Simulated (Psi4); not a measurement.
C₄H₁₂Al₂Br₂, singlet, geometry from GFN2-xTB (such geometries of metal compounds can be far from the true shape). Base run: Psi4 with M06-2X/STO-3G.

Input for Psi4:
```
memory 2 GB

molecule mol {
0 1
  Al    1.738227   -0.031193   -0.009162
  Al   -1.739287    0.031253    0.015821
  Br    0.031813    1.793025   -0.004860
  C     2.378609   -0.040054    1.866934
  H     2.966159   -0.933929    2.106024
  H     1.563816   -0.006614    2.604895
  H     3.025311    0.815650    2.092495
  C     2.372051   -0.047350   -1.887159
  H     2.957178   -0.943540   -2.123766
  H     3.019131    0.806091   -2.119689
  H     1.554293   -0.016584   -2.621917
  Br   -0.032151   -1.792889   -0.005045
  C    -2.350495    0.036280    1.901714
  H    -2.973214   -0.833216    2.141937
  H    -2.954423    0.917417    2.146776
  H    -1.522839    0.025192    2.625985
  C    -2.398007    0.050558   -1.853635
  H    -3.060462   -0.793603   -2.076221
  H    -1.589814    0.006023   -2.598272
  H    -2.972507    0.954964   -2.085260
}

set basis sto-3g
set reference rks

energy('m06-2x')
print_variables()
```

Each row names what was changed in the base input (with any setting that the change needs).

| change | ΔE vs base (mEh) | SCF cycles | grid points | basis functions | outcome |
|---|---|---|---|---|---|
| base | 0.000 | 6 | 417536 | 86 | converged |
| dft_spherical_points = 110 | ? | 6 | 152585 | 86 | converged |
| guess = gwh | 0.000 | 8 | 417536 | 86 | converged |
| dft_basis_tolerance = 1e-8 | 0.000 | 6 | 413479 | 86 | converged |
| df_basis_scf = def2-universal-jkfit | 0.000 | 6 | 417536 | 86 | converged |
| d_convergence = 1e-4 | 0.000 | 6 | 417536 | 86 | converged |
| dft_spherical_points = 590 | -0.747 | 6 | 813112 | 86 | converged |
| dft_pruning_scheme = treutler | 0.024 | 6 | 223936 | 86 | converged |
| dft_spherical_points = 974 | -0.913 | 6 | 1341094 | 86 | converged |
| diis_max_vecs = 15 | 0.000 | 6 | 417536 | 86 | converged |
| cholesky_tolerance = 1e-3 (with scf_type cd) | - | - | - | 86 | input refused |
| ints_tolerance = 1e-8 | 0.000 | 6 | 417536 | 86 | converged |
| dft_radial_points = 99 | ? | 6 | 547574 | 86 | converged |

### Question
Some entries are withheld; supply them.

### Answer

- dft_spherical_points = 110, ΔE vs base (mEh): 2.202
- dft_radial_points = 99, ΔE vs base (mEh): 9.341

- cholesky_tolerance = 1e-3 (with scf_type cd): ended with `Fatal Error: Not enough memory for CD.`
